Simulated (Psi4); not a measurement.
HAl (SMILES [AlH]), singlet, at a GFN2-xTB geometry (such geometries of metal compounds can be far from the true shape).

Here is a job for Psi4.
```
memory 2 GB

molecule mol {
0 1
Al   -0.000000   -0.000000   -0.115220
H     0.000000    0.000000    1.497855
}

set {
  basis 6-31g**
  reference rks
}

energy('svwn')
print_variables()
```

Q: Predict the number of basis functions from SVWN/6-31G** run with Psi4.

A: 24

Q: What dipole moment does SVWN/6-31G** give?

A: 0.48 D

Q: What is the computed total energy (SVWN/6-31G**)?

A: -242.1658 Eh
